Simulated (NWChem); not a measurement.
System: C4H5NO; SMILES c1cocc1N

NWChem printed, in part:

```
             Northwest Computational Chemistry Package (NWChem) 7.3.0
             --------------------------------------------------------

 C1  symmetry detected

                             Geometry "geometry" -> ""
                             -------------------------

 Output coordinates in angstroms (scale by  1.889725989 to convert to a.u.)

  No.       Tag          Charge          X              Y              Z
 ---- ---------------- ---------- -------------- -------------- --------------
    1 N                    7.0000    -0.03204079     2.08625287     0.06718357
    2 C                    6.0000    -0.01696073     0.70100840    -0.00538104
    3 C                    6.0000     1.14049816    -0.12855245     0.00111931
    4 C                    6.0000     0.68339676    -1.40877374     0.01080601
    5 O                    8.0000    -0.65470486    -1.44188652     0.00986314
    6 C                    6.0000    -1.08161091    -0.15685973    -0.00306640
    7 H                    1.0000     0.78221243     2.52349825    -0.33817207
    8 H                    1.0000    -0.89377876     2.50450742    -0.25001071
    9 H                    1.0000     2.16054250     0.19698404     0.00112307
   10 H                    1.0000     1.19973370    -2.34825181     0.01685458
   11 H                    1.0000    -2.13872507     0.01364928     0.00014774

 Effective nuclear repulsion energy (a.u.)     224.4241076972

                                Z-matrix (autoz)
                                --------

 Units are Angstrom for bonds and degrees for angles

[...]

      ----------------------
      Optimization converged
      ----------------------

  Step       Energy      Delta E   Gmax     Grms     Xrms     Xmax
  ---- ---------------- -------- -------- -------- -------- --------
@   10    -284.84580537 -1.1D-06  0.00007  0.00003  0.00045  0.00106
                                     ok       ok       ok       ok

                                Z-matrix (autoz)
                                --------

 Units are Angstrom for bonds and degrees for angles

[...]

 Rotational Constants
 --------------------
 A=   0.306468 cm-1  (  0.440929 K)
 B=   0.117152 cm-1  (  0.168551 K)
 C=   0.085000 cm-1  (  0.122294 K)

 Temperature                      =   298.15K
 frequency scaling parameter      =   1.0000

 Zero-Point correction to Energy  =   55.068 kcal/mol  (  0.087756 au)
 Thermal correction to Energy     =   58.259 kcal/mol  (  0.092842 au)
 Thermal correction to Enthalpy   =   58.852 kcal/mol  (  0.093786 au)

 Total Entropy                    =   71.872 cal/mol-K
   - Translational                =   39.146 cal/mol-K (mol. weight =  83.0371)
   - Rotational                   =   25.761 cal/mol-K (symmetry #  =        1)
   - Vibrational                  =    6.964 cal/mol-K

 Cv (constant volume heat capacity) =   19.067 cal/mol-K
   - Translational                  =    2.979 cal/mol-K
   - Rotational                     =    2.979 cal/mol-K
   - Vibrational                    =   13.108 cal/mol-K

[normal modes left out]

 ----------------------------------------------------------------------------
 Normal Eigenvalue ||           Projected Infra Red Intensities
  Mode   [cm**-1]  || [atomic units] [(debye/angs)**2] [(KM/mol)] [arbitrary]
 ------ ---------- || -------------- ----------------- ---------- -----------
    1       -0.000 ||    0.001140           0.026         1.111       0.492
    2       -0.000 ||    0.000307           0.007         0.299       0.133
    3        0.000 ||    0.000063           0.001         0.061       0.027
    4        0.000 ||    0.000659           0.015         0.642       0.284
    5        0.000 ||    0.000003           0.000         0.003       0.001
    6        0.000 ||    0.000455           0.011         0.444       0.197
    7      227.696 ||    0.032109           0.741        31.301      13.856
    8      318.976 ||    0.015728           0.363        15.332       6.787
    9      381.462 ||    0.003136           0.072         3.057       1.353
   10      617.430 ||    0.153698           3.546       149.833      66.326
   11      625.488 ||    0.037507           0.865        36.563      16.185
   12      661.678 ||    0.056712           1.308        55.286      24.473
   13      684.721 ||    0.004117           0.095         4.013       1.777
   14      720.947 ||    0.019334           0.446        18.847       8.343
   15      774.445 ||    0.100669           2.323        98.137      43.442
   16      862.564 ||    0.000895           0.021         0.872       0.386
   17      894.128 ||    0.025837           0.596        25.188      11.150
   18     1001.423 ||    0.009714           0.224         9.470       4.192
   19     1078.899 ||    0.001552           0.036         1.513       0.670
   20     1100.906 ||    0.009139           0.211         8.910       3.944
   21     1111.686 ||    0.024510           0.565        23.894      10.577
   22     1267.178 ||    0.009592           0.221         9.351       4.139
   23     1289.088 ||    0.013852           0.320        13.503       5.977
   24     1352.472 ||    0.034332           0.792        33.468      14.815
   25     1482.285 ||    0.022506           0.519        21.939       9.712
   26     1572.751 ||    0.008385           0.193         8.175       3.619
   27     1629.655 ||    0.021964           0.507        21.411       9.478
   28     1711.971 ||    0.119037           2.746       116.043      51.368
   29     3271.152 ||    0.000353           0.008         0.344       0.152
   30     3298.582 ||    0.000646           0.015         0.630       0.279
   31     3304.069 ||    0.001033           0.024         1.007       0.446
   32     3598.934 ||    0.015538           0.358        15.147       6.705
   33     3698.145 ||    0.020196           0.466        19.688       8.715
 ----------------------------------------------------------------------------
```

Level: PBE0/def2-SVP. 

### Question
Reconstruct the input file.

### Answer
One answer among several that fit: the input that was run:
```
start job
memory heap 200 mb stack 900 mb global 1100 mb
geometry units angstroms
  N      2.120879     0.033419     0.046683
  C      0.734290    -0.008419     0.042709
  C     -0.134892     0.856678     0.766625
  C     -1.397092     0.517648     0.392577
  O     -1.382969    -0.481510    -0.497983
  C     -0.084880    -0.804219    -0.709013
  H      2.514918     0.372601     0.911665
  H      2.558135    -0.819299    -0.269261
  H      0.154247     1.618903     1.460798
  H     -2.353445     0.903696     0.685178
  H      0.122843    -1.590250    -1.405849
end
basis spherical
  * library def2-svp
end
dft
  xc pbe0
  iterations 150
end
driver
  maxiter 120
end
task dft optimize
task dft freq
```
